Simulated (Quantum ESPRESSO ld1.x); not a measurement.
Question: Species: the americium ion Am15+. Configuration: [Hg]. All-electron calculation, scalar-relativistic Kohn-Sham, LDA (Slater exchange, VWN5 correlation), spin-polarised, spherical densities, point nucleus. Program: ld1.x of Quantum ESPRESSO 7.5. Some entries of the table are withheld. Estimate them.

orbital  occ.  eigenvalue (eV)  r(max) (bohr)
1s          2          -125847         0.0076
2s          2         -24048.5          0.046
2p          6         -19782.4          0.040
3s          2         -6341.76            (1)
3p          6         -5167.76          0.134
3d         10         -4203.47          0.110
4s          2         -1848.10          0.289
4p          6         -1464.85            (2)
4d         10         -1098.46          0.313
4f         14         -716.819            (3)
5s          2         -621.651          0.593
5p          6              (4)            (5)
5d         10         -371.347          0.731
6s          2         -281.290           1.15

Answer: 
(1) 3s r(max) (bohr): 0.130
(2) 4p r(max) (bohr): 0.310
(3) 4f r(max) (bohr): 0.271
(4) 5p eigenvalue (eV): -497.996
(5) 5p r(max) (bohr): 0.658

The calculation behind this took 0.98 s of wall time on one thread (processor not recorded).
